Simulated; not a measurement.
A set of 12 reactions (ligand exchange), with CCSD(T)/CBS values in kJ/mol:

| reaction | ΔE |
| --- | --- |
| `CB([SiH3])S` + `C=N` → `C=NB(C)[SiH3]` + H₂S | -18.7 |
| `[CH3][SnH]([OH])[OH]` + CH₃OH → `C[O][SnH]([OH])[OH]` + CH₄ | -41.2 |
| `CBN([SiH3])[SiH3]` + `OBOCF` → `FCOBO[SiH3]` + `CBN[SiH3]` | -47.8 |
| `C#[C][Ga]([F])[Cl]` + HCl → `C#[C][Ga]([Cl])[Cl]` + H–F | -36.3 |
| `C[SiH2][AlH][OH]` + `OB(O)S` → `C[SiH2]SB(O)O` + `[OH][AlH2]` | -71.2 |
| `N[SiH](N)S` + H–F → `N[SiH](F)S` + NH₃ | -86.3 |
| `Cl[CH2][GeH3]` + `CBS` → `CB[S][GeH3]` + `CCl` | -61.1 |
| `[NH2][Ga]([F])[SH]` + `CNC` → `C[N](C)[Ga]([NH2])[SH]` + H–F | 45.9 |
| `[NH2][Sc]([Cl])[Cl]` + CH₃OH → `C[O][Sc]([Cl])[Cl]` + NH₃ | -82.5 |
| `[CH3][In]([NH2])[CH]=O` + NH₃ → `[CH3][In]([NH2])[NH2]` + `C=O` | -37.2 |
| `O[SiH2][GaH][SiH3]` + `BS` → `B[S][GaH][SiH3]` + `O[SiH3]` | -86.7 |
| `[CH3][Al]1[CH]=[CH]1` + H–F → `[F][Al]1[CH]=[CH]1` + CH₄ | -166.0 |

Calculated with an electronic-structure code (gas phase, PBE0-D4/def2-TZVP geometries, no zero-point term in ΔE). CCSD(T)/CBS is the MP2 limit (def2-TZVPP, def2-QZVPP) plus CCSD(T) − MP2 in def2-TZVPP, frozen cores. This one scheme is used for every species. Functionals use def2-TZVPP. B3LYP here is the variant with VWN-RPA as its local correlation; programs differ in this. def2 core potentials past Kr. For Ga, Ge, In, Sc, Sn outer-core shells are correlated without core-valence functions, which leaves a few kJ/mol of doubt a bond. Scalar relativity is left out up to krypton. One conformer a species, not always the lowest.

(1) Give the mean, mean absolute and largest difference (level minus CCSD(T)/CBS, kJ/mol) for: PBE-D4, PBE0-D4, ωB97M-V, PBE, r2SCAN, B3LYP, HF/def2-TZVPP, MP2/def2-TZVPP, CCSD(T)/def2-TZVPP, HF/def2-QZVPP, SCS-MP2/def2-QZVPP, HF/CBS(def2), MP2/CBS(def2), CCSD/CBS(def2). (Best estimate.)

The largest T1 diagnostic in the set is 0.016, for `[CH3][In]([NH2])[CH]=O` (customary mark 0.02).

CCSD(T)/CBS is a level of theory with its own doubt, and the functionals carry their triple-zeta basis error, so these figures describe this set and don't rank the functionals.

## Answers

(1) The program gave:
| level | mean | mean absolute | largest |
| --- | --- | --- | --- |
| PBE-D4 | 5.9 | 8.6 | 19.0 |
| PBE0-D4 | 4.4 | 6.6 | 11.9 |
| ωB97M-V | 2.0 | 4.6 | 15.7 |
| PBE | 7.1 | 10.2 | 21.0 |
| r2SCAN | 1.8 | 7.2 | 20.8 |
| B3LYP | 2.5 | 10.1 | 30.1 |
| HF/def2-TZVPP | -1.9 | 10.6 | 40.8 |
| MP2/def2-TZVPP | -2.0 | 3.0 | -10.1 |
| CCSD(T)/def2-TZVPP | 1.5 | 1.9 | 5.4 |
| HF/def2-QZVPP | -2.1 | 11.2 | 42.0 |
| SCS-MP2/def2-QZVPP | -2.3 | 4.1 | -8.5 |
| HF/CBS(def2) | -2.1 | 11.2 | 42.1 |
| MP2/CBS(def2) | -3.4 | 4.2 | -13.0 |
| CCSD/CBS(def2) | 0.1 | 1.6 | 4.7 |

Wall times of runs on species here (2 to 15 atoms): PBE-D4/def2-TZVPP single point (41 runs), 0.2 to 8.5 s each on 2 to 4 threads, plus one NVIDIA H100 GPU for 3 of the runs; wB97M-V/def2-TZVPP single point (41 runs), 0.55 to 26 s each on 2 to 4 threads, plus one NVIDIA H100 GPU for 3 of the runs; MP2/def2-QZVPP single point (29 runs), 4.3 to 47 s each on 2 to 4 threads, plus one NVIDIA H100 GPU for 4 of the runs; PBE0-D4/def2-TZVP vibrational analysis (35 runs), 1.2 s to 3.9 min each on 2 to 4 threads, plus one NVIDIA H100 GPU for 2 of the runs. They ran on various AMD EPYC, Arm Neoverse and Intel Xeon processors (where recorded). Some hosts and some GPUs were shared, and the program was a development build.
